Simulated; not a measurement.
Th19+, 71 electrons, occupied as [Xe] 4f14 5d3. Method: non-relativistic Kohn-Sham, LB94 model potential, spin-polarised, spherical densities, point nucleus; open shells are filled with parallel spins first (spin-orbit coupling, left out, can overturn this in heavy ions); relativity is left out, which matters for an element this heavy; computed with a radial shooting solver on a logarithmic mesh with Libxc functionals.

Normalised radial functions P(r) = r R(r), r in bohr:

r,4f up,5s down,5d down
0.002131,0.0000,0.1308,0.0001
0.003179,0.0000,0.1763,0.0003
0.004743,0.0000,0.2245,0.0011
0.007075,0.0001,0.2597,0.0033
0.01064,0.0004,0.2500,0.0101
0.01587,0.0015,0.1499,0.0287
0.02368,0.0065,-0.0682,0.0756
0.03561,0.0260,-0.3405,0.1806
0.05312,0.0908,-0.4033,0.3558
0.07925,0.2738,0.0045,0.5263
0.1182,0.6761,0.5638,0.4345
0.1778,1.2949,0.2432,-0.1628
0.2652,1.7315,-0.7569,-0.7534
0.3957,1.5294,-0.3677,-0.3066
0.595,0.7860,1.1788,0.9473
0.8877,0.2013,1.1986,1.2486
1.324,0.0188,0.3134,0.5014
1.976,0.0004,0.0173,0.0524

4f up: eigenvalue -761.07 eV, 0 radial nodes, <r> = 0.358 bohr, 90 % of the charge inside 0.552 bohr. 5s down: eigenvalue -588.90 eV, 4 radial nodes at r = 0.0213, 0.0790, 0.196, 0.436 bohr, <r> = 0.746 bohr, 90 % of the charge inside 1.04 bohr. 5d down (empty): eigenvalue -451.50 eV, 2 radial nodes at r = 0.163, 0.439 bohr, <r> = 0.823 bohr, 90 % of the charge inside 1.17 bohr.

Time and hardware: the run behind this needed 0.22 s on one thread (processor not recorded).
